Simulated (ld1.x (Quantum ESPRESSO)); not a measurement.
Pseudopotential generation for cobalt (Co): PAW, PBEsol, scalar-relativistic.

Input for ld1.x (Quantum ESPRESSO) 7.5:

```
&input
   title='Co', zed=27., rel=1, dft='PBESOL', iswitch=3,
   config='[Ar] 3d8 4s1 4p0',
   nld=3, rlderiv=4.05, eminld=-2.0, emaxld=5.0, deld=0.02
 /
 &inputp
   pseudotype=3, lpaw=.true., tm=.true., lloc=-2, rcloc=1.85,
   nlcc=.true., new_core_ps=.true., rcore=1.35,
   which_augfun='PSQ', rmatch_augfun_nc=.true.,
   file_pseudopw='Co.UPF', file_wfcaegen='ae.wfc', file_wfcncgen='nc.wfc', file_beta='beta', file_chi='chi', file_wfcusgen='us.wfc'
 /
6
4S  1  0   1.00   0.00  2.25  2.65  0.0
4S  1  0   0.00   0.05  2.25  2.65  0.0
4P  2  1   0.00   0.00  3.35  3.75  0.0
4P  2  1   0.00   1.65  3.35  3.75  0.0
3D  3  2   8.00   0.00  1.10  1.45  0.0
3D  3  2   0.00   0.20  1.10  1.45  0.0
 &test
   configts(1)='3d8 4s1 4p0'
 /
```

Command:

```bash
ld1.x < Co.in > Co.out
```

Resulting log (shortened: banner, matrices, multipoles, cross overlaps and the repeated all-electron block are left out):

```
Program LD1 v.7.5
     --------------------------- All-electron run ----------------------------

     Co
     scalar relativistic calculation

     atomic number is 27.00
     dft =PBESOL   lsd =0 sic =0 latt =0  beta=0.20 tr2=1.0E-14
     Exchange-correlation= PBESOL
                           (   1   4  10   8   0   0   0)
     mesh =1193 r(mesh) =  99.89935 a.u. xmin = -7.00 dx = 0.01250
     1 Ry =  13.60569312 eV, c = 137.03599908

     n l     nl                  e(Ry)          e(Ha)          e(eV)
     1 0     1S 1( 2.00)      -557.1804      -278.5902     -7580.8249
     2 0     2S 1( 2.00)       -65.6168       -32.8084      -892.7614
     2 1     2P 1( 6.00)       -56.1675       -28.0838      -764.1980
     3 0     3S 1( 2.00)        -7.1540        -3.5770       -97.3357
     3 1     3P 1( 6.00)        -4.4719        -2.2359       -60.8431
     3 2     3D 1( 8.00)        -0.3129        -0.1564        -4.2568
     4 0     4S 1( 1.00)        -0.3218        -0.1609        -4.3777
     4 1     4P 1( 0.00)        -0.0557        -0.0279        -0.7581

     final scf error:  7.3E-15 reached in  26 iterations

     Etot =   -2783.894692 Ry,   -1391.947346 Ha,  -37876.816867 eV

     Ekin =    2819.473411 Ry,    1409.736706 Ha,   38360.890001 eV
     Encl =   -6680.296560 Ry,   -3340.148280 Ha,  -90890.064969 eV
     Eh   =    1193.438815 Ry,     596.719408 Ha,   16237.562280 eV
     Exc  =    -116.510358 Ry,     -58.255179 Ha,   -1585.204179 eV

     normalization and overlap integrals

     s(1S/1S) =  1.000000  <r> =   0.0562  <r2> =    0.0043  r(max) =   0.0366
     s(2S/2S) =  1.000000  <r> =   0.2557  <r2> =    0.0772  r(max) =   0.2131
     s(2P/2P) =  1.000000  <r> =   0.2251  <r2> =    0.0622  r(max) =   0.1723
     s(3S/3S) =  1.000000  <r> =   0.7776  <r2> =    0.6994  r(max) =   0.6731
     s(3P/3P) =  1.000000  <r> =   0.8229  <r2> =    0.8017  r(max) =   0.6816
     s(3D/3D) =  1.000000  <r> =   1.1856  <r2> =    2.0166  r(max) =   0.6731
     s(4S/4S) =  1.000000  <r> =   3.0871  <r2> =   11.2161  r(max) =   2.4392
     s(4P/4P) =  1.000000  <r> =   5.1341  <r2> =   32.6259  r(max) =   3.6388

     ------------------------ End of All-electron run ------------------------

     --------------------- Generating PAW atomic setup --------------------

      Generating local potential from pseudized AE potential:
      Matching radius rcloc =   1.8500
      Enforcing V''(0)=0 (lloc=-2)

      Local pseudo, rcloc= 1.830 Estimated cut-off energy=     9.68 Ry

      Computing core charge for nlcc:

       r > 1.36 : true rho core
      Core charge pseudized with two Bessel functions
      Integrated core pseudo-charge :   7.17
      Wfc-us  4S rcutus= 2.662  Estimated cut-off energy=     6.41 Ry
      Wfc-us  4S rcutus= 2.662  Estimated cut-off energy=     7.16 Ry
      Wfc-us  4P rcutus= 3.778  Estimated cut-off energy=     5.26 Ry
      Wfc-us  4P rcutus= 3.778  Estimated cut-off energy=    11.51 Ry
      Wfc-us  3D rcutus= 1.461  Estimated cut-off energy=    54.06 Ry
      Wfc-us  3D rcutus= 1.461  Estimated cut-off energy=    58.51 Ry

     Required augmentation: PSQ   radius:    3.750000

     Q pseudized with Bessel functions
     Expected ecutrho=     330.8371 due to l1=  2   l2=  2

     Estimated PAW energy = -159.226555 Ryd

     ------------------- End of pseudopotential generation -------------------

     Computing logarithmic derivative in   4.04683
     Computing logarithmic derivative in   4.04683
     Computing the partial wave expansion
     R is outside the sphere for l=    0 j= 0.00
     R is outside the sphere for l=    0 j= 0.00
     R is outside the sphere for l=    1 j= 0.00
     R is outside the sphere for l=    1 j= 0.00
     R is outside the sphere for l=    2 j= 0.00
     R is outside the sphere for l=    2 j= 0.00

     ---------------------- Testing the pseudopotential ----------------------

     Co
     scalar relativistic calculation

     atomic number is 27.00   valence charge is  9.00
     dft = SLA  PW   PSX  PSC   lsd =0 sic =0 latt =0  beta=0.20 tr2=1.0E-14
     mesh =1193 r(mesh) =  99.89935 xmin = -7.00 dx = 0.01250

     n l     nl             e AE (Ry)        e PS (Ry)    De AE-PS (Ry)
     3 2     3D   1( 8.00)       -0.31287       -0.31290        0.00003
     1 0     4S   1( 1.00)       -0.32176       -0.32177        0.00002
     2 1     4P   1( 0.00)       -0.05572       -0.05574        0.00002

     eps = 3.9E-15  iter =  6

     Etot =   -2783.894692 Ry,   -1391.947346 Ha,  -37876.816867 eV
     Etotps =  -159.226565 Ry,     -79.613283 Ha,   -2166.387784 eV

     Ekin =     119.180315 Ry,      59.590158 Ha,    1621.530797 eV
     Encl =    -220.328670 Ry,    -110.164335 Ha,   -2997.724268 eV
     Ehrt =      58.432109 Ry,      29.216054 Ha,     795.009337 eV
     Ecxc =    -116.510319 Ry,     -58.255160 Ha,   -1585.203649 eV
     (Ecc =     -11.548196 Ry,      -5.774098 Ha,    -157.121214 eV)

     ---------------------- End of pseudopotential test ----------------------
```

The ghost test of this file was not conclusive. Its overlap operator is not positive definite in a basis up to 400 Ry (lowest eigenvalue p -1.07), so the file is unfit for use: the generalised eigenproblem breaks down once the basis is large enough, and its test numbers describe a broken file.

Generation and configuration tests took about 2.1 s on one core of a shared server CPU.
